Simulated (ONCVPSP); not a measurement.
# Te: ONCV pseudisation with BLYP, scalar-relativistic reference atom.

* Element: tellurium (Te)
* Generator: ONCVPSP 4.0.1
* Type: optimised norm-conserving Vanderbilt (ONCV)
* Functional: BLYP
* Relativity: scalar-relativistic
* Frozen core: [Kr] 4d10
* Valence charge: 6
* Reference configuration: 5s1 5p5
* Partial waves: 5s: rc 1.90 bohr, ncon 5, nbas 10, qcut 3.3 1/bohr, 2 projectors, debl 1.7 Ha; 5p: rc 1.85 bohr, ncon 5, nbas 8, qcut 4.1 1/bohr, 2 projectors, debl 3.2 Ha
* Local potential: polynomial inside 1.60 bohr (lpopt 5, dvloc0 0 Ha)
* Core correction: Teter function fitted to the true core (icmod 2), fcfact 0.6

Calculated quality:

```json
{
 "Cutoffs needed": "42 Ha and 72 Ha (the cutoffs (Ha) at which the residual kinetic energy of the hardest occupied pseudo-wave falls to 1 and 0.1 mHa per electron)",
 "Ghost test": "no bound ghost flagged; GHOST(+) flagged for s at 31.5 eV, p at 118.4 eV",
 "Largest excitation error": "-15 meV (all-electron minus pseudo) for 5s2 5p1, out of 4 test configurations",
 "rms error of d²Exc/dni dnj": "8.11 mHa without and 1.18 mHa with the model core"
}
```

Generation and tests took about 3 s on one core of a shared server CPU.
